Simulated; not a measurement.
The numbers below are computed, except where a source is named.
All-electron atom: neutral gadolinium in [Xe] 4f8 6s2 (not the ground configuration).

Level of theory: non-relativistic Kohn-Sham, HCTH/407, spin-polarised, spherical densities, point nucleus; open shells are filled with parallel spins first (spin-orbit coupling, left out, can overturn this in heavy ions); relativity is left out, which matters for an element this heavy (a radial shooting solver on a logarithmic mesh with Libxc functionals).

Energy parts (eV):
total: -294724.01
kinetic: 294631.44
electron-nucleus: -699663.47
Hartree: 117031.16
exchange-correlation: -6723.15

Orbitals (lengths in bohr, moments of r in powers of bohr):
| orbital | occ. | eigenvalue (eV) | <r> |
|---|---|---|---|
| 1s up | 1 | -47061.98 | 0.02371 |
| 1s down | 1 | -47061.98 | 0.02371 |
| 2s up | 1 | -7496.488 | 0.1009 |
| 2s down | 1 | -7496.371 | 0.1009 |
| 2p up | 3 | -7134.811 | 0.08557 |
| 2p down | 3 | -7134.742 | 0.08557 |
| 3s up | 1 | -1649.713 | 0.2606 |
| 3s down | 1 | -1646.620 | 0.2603 |
| 3p up | 3 | -1488.210 | 0.2503 |
| 3p down | 3 | -1485.402 | 0.2500 |
| 3d up | 5 | -1186.819 | 0.2220 |
| 3d down | 5 | -1184.796 | 0.2217 |
| 4s up | 1 | -322.2777 | 0.5883 |
| 4s down | 1 | -316.5695 | 0.5883 |
| 4p up | 3 | -259.1174 | 0.6021 |
| 4p down | 3 | -253.3949 | 0.6023 |
| 4d up | 5 | -146.4135 | 0.6378 |
| 4d down | 5 | -140.6598 | 0.6388 |
| 4f up | 7 | -9.3349 | 0.8519 |
| 4f down | 1 | -4.1660 | 0.9166 |
| 5s up | 1 | -41.6807 | 1.434 |
| 5s down | 1 | -39.0756 | 1.465 |
| 5p up | 3 | -24.8033 | 1.619 |
| 5p down | 3 | -22.8500 | 1.665 |
| 6s up | 1 | -3.4894 | 4.531 |
| 6s down | 1 | -3.3507 | 4.626 |

The highest occupied level is 6s down at -3.351 eV. The electron density at the nucleus is 1.864e+05 e/bohr^3. Virial ratio -V/T = 2.00031. The spin density at the nucleus is 0.865 e/bohr^3 (1s 0.002, 2s -0.415, 3s -5.095, 4s 1.177, 5s 4.900, 6s 0.296). Summed over all electrons, <r^2> = 88.10 bohr^2, which gives a Langevin (diamagnetic) susceptibility term of -69.8 x 10^-6 cm^3/mol. The density falls to 0.001 e/bohr^3 at r = 5.32 bohr. Spin moment in Bohr magnetons: 6.

The run behind this took 0.22 s on one thread (processor not recorded).
